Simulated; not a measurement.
The same path of AlH5OSSi (9 atoms, charge 0, multiplicity 1) was run twice with different band settings. Lost on the way: Si3–H8. Made: S4–H8.

Method: RKS B3LYP-D4/def2-SVP.

Relaxed end points:

```xyz
9
Properties=species:S:1:pos:R:3
Al -0.453 1.532 -1.340
O 0.267 0.120 -0.701
Si 0.572 -1.139 0.316
S -0.857 -1.239 1.933
H -0.457 1.692 -2.909
H -1.034 2.601 -0.334
H 1.950 -0.993 0.858
H 0.408 -2.438 -0.388
H -0.394 -0.136 2.566
```

```xyz
9
Properties=species:S:1:pos:R:3
Al -0.456 1.776 -1.461
O 0.218 0.273 -1.043
Si 0.744 -1.292 -0.740
S -0.773 -1.518 1.692
H 0.140 2.563 -2.694
H -1.655 2.312 -0.577
H 1.870 -0.957 0.277
H -0.032 -2.550 2.157
H -0.056 -0.607 2.389
```

Common settings: movable images 7; climbing image yes; spring 5.0 eV/Å²; optimiser quadratic models (default); start path through a guess of the saddle point; iteration limit 60; end points relaxed.

| run | force threshold |
| --- | --- |
| 1 | 0.05 eV/Å |
| 2 | 0.5 eV/Å |

What does each run give, and how far can it be trusted?

Run 1: converged after 28 iterations, highest image 2.723 eV above the first end. A structure lower than the last end lies on the path between it and the top, so the climb from that side starts below the end, which may itself be a saddle point or a shallow side well. Neighbouring images differ by up to 2.3 eV, so the band resolves the path poorly. A vibrational analysis at the climbing image gives one clearly imaginary mode, 872i cm⁻¹: a first-order saddle point.
Run 2: converged after 14 iterations, highest image 2.818 eV above the first end. The threshold of 0.5 eV/Å is loose, so the images may lie well off the minimum-energy path. Neighbouring images differ by up to 2.0 eV, so the band resolves the path poorly. The order of the stationary point at the top wasn't checked.
The orbitals stay closed-shell, which can raise the energy where a bond breaks towards radicals; this wasn't checked here.

Wall-clock times: B3LYP-D4/def2-SVP relaxation (2 runs, 9 atoms), 23 to 48 s each; B3LYP-D4/def2-SVP vibrational analysis, 69 s; B3LYP-D4/def2-SVP path search (2 runs, 9 atoms), 3.2 to 6 min each. They ran on 2 threads of Intel Xeon Platinum 8375C (Ice Lake). Launch command: `dft run input.yaml --threads 2 --pin off --max-ram 3072MiB --backend cpu --events-out ev --progress --plain --runs-dir out`. Each time covers all that its run computed. The hosts were shared, so the times are rough. The program was a development build.
